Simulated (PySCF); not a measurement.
Order these species by their calculated properties.

All species are isolated and taken at one optimised geometry, non-relativistic unless stated. Electronic properties by PySCF.

The conformers computed, where there is a choice (atom-mapped SMILES and torsion angles):
- `[F:1][CH2:2][O:3][C@@H:4]1[CH2:5][CH2:6][C@H:7]1[F:8]`: F1–C2–O3–C4 72°, C2–O3–C4–C5 -178°
- `[CH3:1][C:2](=[O:3])[SiH2:4][NH:5][CH:6]=[O:7]`: C1–C2–Si4–N5 -179°, C2–Si4–N5–C6 179°, Si4–N5–C6–O7 0°
- `[H]/[N:6]=[CH:5]\[SiH2:4]/[CH:3]=[N:2]/[CH3:1]`: N2–C3–Si4–C5 -100°, C3–Si4–C5–N6 -120°
- `[F:1][SiH2:2][C:3]([Cl:4])([Cl:5])[CH2:6][Cl:7]`: F1–Si2–C3–Cl4 169°, Si2–C3–C6–Cl7 51°
- `[H]/[N:4]=[CH:3]/[C:2](=[CH2:1])[O:5][SiH2:6][OH:7]`: C1–C2–C3–N4 -177°, C1–C2–O5–Si6 -150°, C2–O5–Si6–O7 -62°, H–O7–Si6–O5 36°
- `[CH2:1]=[CH:2][C@:3]([CH:4]=[O:5])([CH2:6][SiH3:7])[CH:8]([Cl:9])[Cl:10]`: C1–C2–C3–C4 52°, C2–C3–C4–O5 167°, C2–C3–C6–Si7 -176°, C2–C3–C8–Cl9 64°
- `[CH3:1][O:2][Si@H:3]([F:4])[c:5]1[cH:6][cH:7][cH:8][cH:9][cH:10]1`: C1–O2–Si3–F4 -54°, O2–Si3–C5–C6 -13°
- `[O:1]=[C:2](/[CH:3]=[CH:4]\[CH:5]([Cl:6])[Cl:7])[CH2:8][CH2:9][SiH3:10]`: O1–C2–C3–C4 -18°, C3–C4–C5–Cl6 121°, O1–C2–C8–C9 20°, C2–C8–C9–Si10 -46°
- `[CH:1]#[C:2][Si@@:3]([F:4])([C:5]#[C:6][CH3:7])[O:8][CH2:9][CH3:10]`: C2–Si3–O8–C9 176°, Si3–O8–C9–C10 169°
- `[CH3:1][O:2][Si@@H:3]([CH2:4][Cl:5])[CH2:6][CH2:7][Cl:8]`: C1–O2–Si3–C4 58°, O2–Si3–C4–Cl5 -72°, O2–Si3–C6–C7 -63°, Si3–C6–C7–Cl8 -67°

The conformers of `[SiH3]S[C@H]1CO[SiH2]S1` and `C#CC1=COCC[C@H](F)[SiH2]1` aren't listed.

(1) Rank by lowest singlet excitation, lowest first (TDDFT CAM-B3LYP/def2-SVPD at GFN2-xTB geometries).
A. `C(/C(O[SiH2]O)=C)=N\[H]`
B. `[SiH3]S[C@H]1CO[SiH2]S1`
C. `FCO[C@@H]1CC[C@H]1F`
D. `F[SiH2]C(Cl)(Cl)CCl`
E. `CC(=O)[SiH2]NC=O`
F. `[H]/N=C\[SiH2]/C=N/C`

(2) Rank by dipole moment, highest first (PBE0/pcSseg-1 at GFN2-xTB geometries).
A. `CO[Si@@H](CCl)CCCl`
B. `O([Si@@H](c1ccccc1)F)C`
C. `C=C[C@](C=O)(C[SiH3])C(Cl)Cl`
D. `O=C(/C=C\C(Cl)Cl)CC[SiH3]`
E. `C#C[Si@@](F)(C#CC)OCC`

(3) By how much do the two ends of that ranking differ?

(4) Rank by static isotropic polarisability, highest first (CAM-B3LYP/def2-SVPD at GFN2-xTB geometries).
A. `N(C=O)[SiH2]C(C)=O`
B. `[H]/N=C/C(=C)O[SiH2]O`
C. `[H]/N=C\[SiH2]/C=N/C`
D. `S1[C@H](CO[SiH2]1)S[SiH3]`
E. `F[SiH2]C(Cl)(Cl)CCl`

(5) Rank by HOMO–LUMO gap, lowest first (PBE0/pcSseg-1 at GFN2-xTB geometries).
A. `O=C(/C=C\C(Cl)Cl)CC[SiH3]`
B. `c1cc([Si@H](OC)F)ccc1`
C. `C#CC1=COCC[C@H](F)[SiH2]1`
D. `C#C[Si@@](F)(C#CC)OCC`

(6) Rank by electronic spatial extent ⟨r²⟩ about the centre of nuclear charge, lowest first (CAM-B3LYP/def2-SVPD at GFN2-xTB geometries).
A. `CC(=O)[SiH2]NC=O`
B. `FCO[C@@H]1CC[C@H]1F`
C. `[H]/N=C/C(=C)O[SiH2]O`
D. `F[SiH2]C(Cl)(Cl)CCl`
E. `[H]/N=C\[SiH2]/C=N/C`

(7) Rank by lowest triplet excitation (Tamm–Dancoff), highest first (TDA CAM-B3LYP/def2-SVPD at GFN2-xTB geometries).
A. `[H]/N=C\[SiH2]/C=N/C`
B. `[SiH3]S[C@H]1CO[SiH2]S1`
C. `CC(=O)[SiH2]NC=O`
D. `C(O[SiH2]O)(/C=N/[H])=C`
E. `ClC(CCl)(Cl)[SiH2]F`

## Answers

(1) E (3.64 eV), F (4.15 eV), A (5.06 eV), B (5.30 eV), D (6.69 eV), C (8.04 eV).

(2) D (3.98 D), E (2.86 D), C (2.63 D), A (2.29 D), B (1.34 D).

(3) By 2.64 D, between `O=C(/C=C\C(Cl)Cl)CC[SiH3]` and `CO[Si@H](F)c1ccccc1`.

(4) D (116.7 au), E (89.0 au), C (81.4 au), B (78.3 au), A (75.1 au).

(5) A (5.35 eV), C (5.81 eV), B (6.75 eV), D (7.60 eV).

(6) C (957 bohr²), B (1068 bohr²), E (1084 bohr²), A (1155 bohr²), D (1481 bohr²).

(7) E (6.03 eV), B (4.86 eV), A (3.36 eV), D (3.14 eV), C (2.99 eV).

Wall-clock times: TDDFT CAM-B3LYP/def2-SVPD (6 runs, 11 to 16 atoms), 55 s to 2.6 min each; PBE0/pcSseg-1 NMR shielding (6 runs, 18 to 20 atoms), 44 s to 2.3 min each. They ran on one thread of various Arm Neoverse and Intel Xeon processors. Each time covers all that its run computed. The hosts were shared with other jobs.
